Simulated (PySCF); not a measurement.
# Core-level binding energies of Cu(NH3)(CF3)

Species: Cu(NH3)(CF3), CH3CuF3N (singlet state).
Structure used (PBE0-D3(BJ)/def2-SVP), in Å, numbered top down from 1:
```xyz
9
CH3CuF3N angstrom
Cu     0.0106   -0.0203    0.0402
N      0.0109   -0.0483    2.0041
H     -0.7660    0.4900    2.3919
H      0.8680    0.3497    2.3925
H     -0.0710   -0.9953    2.3783
C      0.0170    0.0258   -1.8933
F     -1.0654   -0.5608   -2.4732
F      1.0871   -0.5970   -2.4589
F      0.0414    1.2867   -2.4072
```

The calculation used PySCF, delta-SCF UKS SCAN, pcX-2 on the ionised atom (unc-x2c-TZVPall on a metal), pcseg-1 elsewhere, spin-free X2C. Binding energies are ΔSCF values: E(core-ionised, relaxed orbitals) − E(ground state) at a fixed geometry, referred to the vacuum level.

Q: List the computed XPS lines with their assignment.

A: 
```json
{"atom(s)": "C6", "environment": "carbon bonded to Cu and 3 F", "level": "C 1s", "binding energy (eV)": "295.30", "2p1/2 (eV)": "–", "count": "1"}
{"atom(s)": "N2", "environment": "nitrogen bonded to Cu and 3 H", "level": "N 1s", "binding energy (eV)": "408.12", "2p1/2 (eV)": "–", "count": "1"}
{"atom(s)": "F7/F8/F9", "environment": "fluorine bonded to C", "level": "F 1s", "binding energy (eV)": "691.81", "2p1/2 (eV)": "–", "count": "3"}
{"atom(s)": "Cu1", "environment": "copper bonded to C and N", "level": "Cu 2p3/2", "binding energy (eV)": "938.34", "2p1/2 (eV)": "959.00", "count": "1"}
```

Q: Which photon wavelength matches the C 1s of C6 threshold?

A: λ = hc/E = 12398.42 eV Å / 295.30 eV = 41.986 Å.

Q: Which effective nuclear charge Zeff reproduces each element's mean 1s value in the hydrogen-like formula E = 13.606 eV × Zeff²?

A: C (Z = 6): mean 295.3 eV, Zeff = 4.66, Z − Zeff = 1.34; N (Z = 7): mean 408.1 eV, Zeff = 5.48, Z − Zeff = 1.52; F (Z = 9): mean 691.8 eV, Zeff = 7.13, Z − Zeff = 1.87. Means run over the listed sites, weighted by atom count.

The first atom of each set that the bonding makes equivalent was ionised and stands for the set. 2p3/2 and 2p1/2 are the ΔSCF energy of one spin-free 2p hole plus the eigenvalues of a spin–orbit and ligand-field matrix of the shell. 2p1/2 minus 2p3/2 (ligand field included): Cu 20.65 eV. Satellites of the metal's 2p lines aren't described. Isolated species at its PBE0-D3(BJ)/def2-SVP geometry, gas phase. Metal 2p energies of this one-determinant scheme are less reliable than its 1s energies.

Cost: the PySCF run behind this (9 atoms in its input) took 73 s (wall time) on one thread of Intel Xeon at 2.5 GHz, with a peak memory of 0.63 GiB. The host was shared, so the time is rough.
